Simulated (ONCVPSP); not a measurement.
## Pseudopotentials across the periodic table

Generated with ld1.x 7.5 (TM, RRKJ, ultrasoft, PAW), atompaw 4.2 or ONCVPSP 4.0.1. The cutoff is in Ry: for ld1.x and atompaw files where the sum of valence levels is converged to 10 mRy in a Bessel basis, for ONCV files where the hardest occupied wave has 1 mHa per electron of residual kinetic energy. The error is the largest all-electron minus pseudo excitation energy over each file’s own four to seven test configurations (ionisations up to +4, promotions, holes and added fractions of an electron), all of which were solved. The labels leave out finer settings (local radius, basis sizes, second energies), which also bear on the numbers. Spin-polarised tests are not counted. The rows are a selection from randomly drawn settings: files with unsolved tests, undetermined cutoffs or missed reference levels are left out.

A true bound ghost makes a file unfit for plane-wave use even where its test errors are small: the radial tests pick states by their node count and pass the ghost by.

```tsv
element	potential	cutoff (Ry)	largest error (meV)	bound ghosts
Si	ONCV, PBE, scalar-relativistic, rc 1.90/1.90/2.45 (spd), local p, core correction yes, reference 3s2 3p2, qcut 4.3/3.7/4, projectors 2/0/3	15	+79	none
Zr	ONCV, LDA (Perdew-Zunger), scalar-relativistic, rc 2.05/2.20/2.80 (spd), local smoothed, core correction yes, reference 4s2 4p6 4d2, qcut 6.4/5/6.6, projectors 3/2/1	26	+14	none
Re	ONCV, PBE, scalar-relativistic, rc 1.85/1.60/2.25/2.30 (spdf), local smoothed, core correction yes, reference 5s2 5p6 5d5 6s2, qcut 5.8/9/8.2/4.6, projectors 2/3/3/2	53	-233	none
Ir	ONCV, PBE, scalar-relativistic, rc 1.45/1.20/1.20 (spd), local d, core correction no, reference 5s2 5p6 5d7 6s2, qcut 8.6/5.5/6.8, projectors 2/2/0	260	-13	none
Pt	ONCV, revPBE, scalar-relativistic, rc 1.65/1.85/1.65 (spd), local smoothed, core correction yes, reference 5s2 5p6 5d9 6s1, qcut 9.5/8.4/6.1, projectors 3/2/2	56	-26	none
Pb	ONCV, PBE, scalar-relativistic, rc 2.58/2.58 (sp), local smoothed, core correction no, reference 6s2 6p2, qcut 3.4/3.7, projectors 2/3	10	+134	none
Ra	ONCV, LDA (Perdew-Wang 92), fully relativistic, rc 3.05/3.05/3.05 (spd), local d, core correction yes, reference 6s2 6p6 7s2, qcut 3.2/5.6/2.9, projectors 2/1/0	18	-23	none
```

**Question.** Fill in the row for Ga: ONCV, PBEsol, scalar-relativistic, rc 1.75/2.05/0.85 (spd), local d, core correction yes, reference 3d10 4s1 4p2, qcut 4.1/3.8/22.2, projectors 2/2/0.

**Answer.** cutoff 336 Ry, largest error -376 meV, bound ghosts: s, p.

Timing: 8 timed runs behind this needed 2.6 to 9.1 s of wall time each (median 3.6 s), on one thread (processor not recorded).
